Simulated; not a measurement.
Two structures of CH11NOSi, closed shell, reached by relaxing down either side of one saddle point (PBE0-D4/def2-TZVP). Energies are electronic, without zero-point energy. Program: an electronic-structure code. Basis: def2-TZVPP and def2-QZVPP. Cores are frozen in the correlated methods. Extrapolation: Hartree–Fock as exp(−7.88 √X), correlation as X^−2.97. First:

Si1  (0.693, -0.508, -1.512)
H2  (0.448, -1.349, -0.306)
H3  (1.304, -1.407, -2.535)
H4  (-0.621, -0.064, -2.049)
C5  (1.828, 0.923, -1.133)
H6  (-1.217, 0.643, 1.166)
O7  (-0.929, 1.431, 0.660)
H8  (-0.968, -1.649, 1.536)
N9  (-1.507, -0.986, 2.082)
H10  (1.357, 1.556, -0.379)
H11  (2.789, 0.567, -0.755)
H12  (2.015, 1.516, -2.031)
H13  (-1.656, 1.633, 0.068)
H14  (-2.442, -1.359, 2.182)
H15  (-1.094, -0.946, 3.005)
(Å)

Second:

```json
{"atom": "Si1", "x (Å)": "-0.1552", "y (Å)": "0.6432", "z (Å)": "-1.5773"}
{"atom": "H2", "x (Å)": "1.1394", "y (Å)": "-2.8692", "z (Å)": "0.4445"}
{"atom": "H3", "x (Å)": "-0.3291", "y (Å)": "-0.7514", "z (Å)": "-2.0725"}
{"atom": "H4", "x (Å)": "-0.1057", "y (Å)": "1.5370", "z (Å)": "-2.7716"}
{"atom": "C5", "x (Å)": "1.3657", "y (Å)": "0.8045", "z (Å)": "-0.5349"}
{"atom": "H6", "x (Å)": "-1.2249", "y (Å)": "0.0316", "z (Å)": "1.2987"}
{"atom": "O7", "x (Å)": "-1.4485", "y (Å)": "1.0770", "z (Å)": "-0.6260"}
{"atom": "H8", "x (Å)": "0.7713", "y (Å)": "-2.3356", "z (Å)": "0.8217"}
{"atom": "N9", "x (Å)": "-0.7618", "y (Å)": "-0.5593", "z (Å)": "1.9825"}
{"atom": "H10", "x (Å)": "1.5105", "y (Å)": "1.8387", "z (Å)": "-0.2143"}
{"atom": "H11", "x (Å)": "1.2745", "y (Å)": "0.1699", "z (Å)": "0.3499"}
{"atom": "H12", "x (Å)": "2.2485", "y (Å)": "0.4928", "z (Å)": "-1.0989"}
{"atom": "H13", "x (Å)": "-2.2927", "y (Å)": "1.1789", "z (Å)": "-1.0670"}
{"atom": "H14", "x (Å)": "-1.4229", "y (Å)": "-1.2703", "z (Å)": "2.2696"}
{"atom": "H15", "x (Å)": "-0.5691", "y (Å)": "0.0123", "z (Å)": "2.7957"}
```

**Question.** Which bonds change from the first to the second?

**Answer.** CH₆Si ([CH3][SiH3]) + H₂O + NH₃ → CH₆OSi ([CH3][SiH2][OH]) + NH₃ + H₂; bonds formed: Si1–O7, H2–H8, H6–N9; bonds broken: Si1–H2, H6–O7, H8–N9.

**Question.** Give the saddle point's structure and its height above each. (Judge from chemistry; the value comes from the calculation.)

**Answer.** The calculation gives: 131.6 kJ/mol above the first and 180.5 kJ/mol above the second (CCSD(T) at an estimated basis limit (MP2 extrapolated from triple and quadruple zeta, plus CCSD(T) − MP2 in triple zeta)).
```xyz
15
angstrom
Si 0.1616 0.0335 -1.0787
H 0.4600 -0.9410 0.2070
H 0.0147 -1.1766 -1.9584
H -0.4100 1.0527 -2.0999
C 1.9096 0.7441 -0.9910
H -1.4587 -0.0819 1.1233
O -1.1869 0.5929 -0.0217
H -0.3610 -1.2012 1.4288
N -1.2362 -0.8731 1.9273
H 1.9266 1.5541 -0.2533
H 2.6398 -0.0046 -0.6746
H 2.2095 1.1723 -1.9509
H -1.7224 1.2361 -0.4958
H -1.9245 -1.6130 1.9961
H -1.0221 -0.4942 2.8418
```

T1 diagnostic: at most 0.011.

Labels in which every atom is bracketed show which atoms are joined, not bond orders.

For scale, one of the runs: CCSD(T)/def2-TZVPP, 289 basis functions, launched by `dft run in.yaml --threads 8 --pin off --events-out ev --progress --plain --max-ram 19148MiB`. Time: 2.4 min of wall clock on 8 CPU threads of an Arm Neoverse V1; the host was shared. Peak host memory: 9.1 GiB.
